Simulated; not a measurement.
The numbers below are computed, except where a source is named.
Species: Os3+. Configuration: [Xe] 4f14 5d4 5f1 (not the ground configuration). Code: a radial shooting solver on a logarithmic mesh with Libxc functionals. Model: Dirac Kohn-Sham, SOGGA, spin-unpolarised, spherical densities, finite nucleus; open shells fill j = l - 1/2 first; Fermi nuclear charge, rms radius 5.4126 fm.

Spin-orbit splittings of the eigenvalues, e(l+1/2) - e(l-1/2), with zeta = 2 splitting/(2l+1) and mean radii in bohr:

shell,occ.,splitting (eV),zeta (eV),<r> j=l-1/2,<r> j=l+1/2
2p,6,1530,1020,0.06131,0.06950
3p,6,333.7,222.5,0.1835,0.1986
3d,10,72.31,28.92,0.1735,0.1781
4p,6,78.46,52.31,0.4358,0.4694
4d,10,14.54,5.815,0.4825,0.4938
4f,14,2.812,0.8033,0.5513,0.5593
5p,6,12.61,8.410,1.087,1.179
5d,4,1.381,0.5525,1.531,1.572
5f,1,0.02900,0.008285,3.835,3.853

Time and hardware: the run behind this needed 0.23 s on one thread (processor not recorded).
